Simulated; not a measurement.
The numbers below are computed, except where a source is named.
All-electron atom: Rh38+ in [He] 2s2 2p3.

Level of theory: Dirac Kohn-Sham, PBE, spin-unpolarised, spherical densities, finite nucleus; open shells fill j = l - 1/2 first; Fermi nuclear charge, rms radius 4.4945 fm (a radial shooting solver on a logarithmic mesh with Libxc functionals).

Energy parts (eV):
part                       energy
total                  -86675.562
kinetic                 91708.589
electron-nucleus      -183697.571
Hartree                  6835.333
exchange-correlation    -1521.912

Orbitals (lengths in bohr, moments of r in powers of bohr; <r^-3> diverges for s and p1/2):
1s1/2: occ. 2; eigenvalue (eV) -25897.69; <r^2> 0.001429; <r^4> 5.283e-06
2s1/2: occ. 2; eigenvalue (eV) -5827.662; <r^2> 0.02162; <r^4> 0.0007842
2p1/2: occ. 2; eigenvalue (eV) -5661.584; <r^2> 0.01587; <r^4> 0.0004890
2p3/2: occ. 1; eigenvalue (eV) -5499.980; <r^-3> 3353; <r^2> 0.01699; <r^4> 0.0005508

The highest occupied level is 2p3/2 at -5500.0 eV. The electron density at the nucleus is 1.199e+05 e/bohr^3. For comparison, the ionisation energy in NIST's Atomic Spectra Database is 5600 eV (semi-empirical). In exact Kohn-Sham theory the highest level is minus the ionisation energy, but local and semilocal functionals leave it too shallow, through self-interaction and a potential that decays too fast; potentials with the right tail come closer. Summed over all electrons, <r^2> = 0.09482 bohr^2, which gives a Langevin (diamagnetic) susceptibility term of -0.0751 x 10^-6 cm^3/mol.

Beside tabulated values, note that spin-unpolarised runs miss the spin-polarisation part of the exchange energy of open shells.

Time and hardware: the calculation behind this took 0.04 s of wall time on one thread (processor not recorded).
